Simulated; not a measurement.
Reactions of C$_{2}$H$_{5}$BOS, SMILES `BCC(O)=S`.

Computed with an electronic-structure code on PBE0-D4/def2-TZVP structures; ΔE is electronic, products minus reactants. CCSD(T)/CBS adds triple-zeta CCSD(T) − MP2 to the extrapolated MP2 energy (def2 sets, frozen cores). This one scheme is used for every species. DFT in def2-TZVPP. For Br outer-core shells are correlated without core-valence functions, which leaves a few kJ/mol of doubt a bond. Scalar relativity is left out up to krypton. Each species was taken in one conformer, which may not be the lowest.

```
                                                    reaction  CCSD(T)/CBS(def2) (eV)
                     `BCC(O)=S` + `BNC` → `BCN(B)C` + `OC=S`                    0.57
`BCC(O)=S` + `[NH2][AlH][OH]` → `B[O][AlH][NH2]` + `CC(O)=S`                   -1.68
    `BCC(O)=S` + `[OH][AlH][Cl]` → `BC[O][AlH][Cl]` + `OC=S`                       ?
                     `BCC(O)=S` + `NCS` → `BSCN` + `CC(O)=S`                   -1.33
                         `BCC(O)=S` + NH₃ → `NC(O)=S` + `BC`                   -0.55
       `BCC(O)=S` + `OC[SiH2]Br` → `BOC[SiH2]Br` + `CC(O)=S`                   -1.75
               `BCC(O)=S` + `C=CSC` → `BC(=C)SC` + `CC(O)=S`                       ?
                   `BCC(O)=S` + `N=CO` → `BOC=N` + `CC(O)=S`                   -1.38
                   `BCC(O)=S` + `CC=N` → `BN=CC` + `CC(O)=S`                       ?
```

(1) Fill in the missing values. (Estimate.)

Largest T1 diagnostic: 0.018, for `OC=S`.

## Answers

(1) The program gave: `BCC(O)=S` + `[OH][AlH][Cl]` → `BC[O][AlH][Cl]` + `OC=S`: +0.92 eV; `BCC(O)=S` + `C=CSC` → `BC(=C)SC` + `CC(O)=S`: -0.48 eV; `BCC(O)=S` + `CC=N` → `BN=CC` + `CC(O)=S`: -1.44 eV.

Wall-clock times of runs on species here (4 to 14 atoms): PBE0-D4/def2-TZVPP single point (22 runs), 0.46 to 3.5 s each; PBE0-D4/def2-TZVP relaxation (22 runs), 2.4 to 71 s each; CCSD(T)/def2-TZVPP single point (22 runs), 1.6 s to 2.8 min each; PBE0-D4/def2-TZVP vibrational analysis (17 runs), 7.5 s to 3 min each. They ran on 2 to 4 threads of various AMD EPYC, Arm Neoverse and Intel Xeon processors (where recorded). Some hosts were shared, and the program was a development build.
